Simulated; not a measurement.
`C=C1CC1(F)[SiH3]` + `[SiH3][NH][GeH3]` → `[SiH3][N]([SiH3])[GeH3]` + `C=C1CC1F`  (ligand exchange at the Si–C bond)

Computed with an electronic-structure code on PBE0-D4/def2-TZVP structures; ΔE is electronic, products minus reactants. CBS: MP2 limit from def2 TZ/QZ plus the TZ coupled-cluster correction, frozen cores. DFT in def2-TZVPP. B3LYP here is the variant with VWN-RPA as its local correlation; programs differ in this. For Ge outer-core shells are correlated without core-valence functions, which leaves a few kJ/mol of doubt a bond. Scalar relativity is left out up to krypton.

Task: Is it downhill or uphill in electronic energy at CCSD(T)/CBS, and by how much? (Estimate.)

Result: the program gave: Downhill: ΔE = -65.0 kJ/mol.

Task: What do these levels give: r2SCAN-D4, B3LYP-D4, ωB97X-V, r2SCAN, B3LYP, HF/def2-QZVPP? (Best estimate.)

Result: the program gave: r2SCAN-D4 -60.9, B3LYP-D4 -62.1, ωB97X-V -61.9, r2SCAN -60.4, B3LYP -57.6, HF/def2-QZVPP -70.9 kJ/mol.

Largest T1 diagnostic among the species: 0.012.

The D4 term adds −4.5 kJ/mol with B3LYP and −2.3 kJ/mol with PBE0; it sums over pairs of atoms, weighted by their polarisabilities, and B3LYP, whose exchange is more repulsive, gets the larger term. From PBE to PBE0 (25 % exact exchange), in def2-TZVPP and without D4, ΔE moves by −5.8 kJ/mol.

Wall times of runs on species here (10 to 13 atoms): PBE0-D4/def2-TZVPP single point (4 runs), 3.5 to 5 s each; PBE0-D4/def2-TZVP vibrational analysis (3 runs), 2.2 to 4.7 min each. They ran on 2 to 4 threads of various Arm Neoverse and Intel Xeon processors (where recorded). Some hosts were shared with other jobs. The program was a development build.
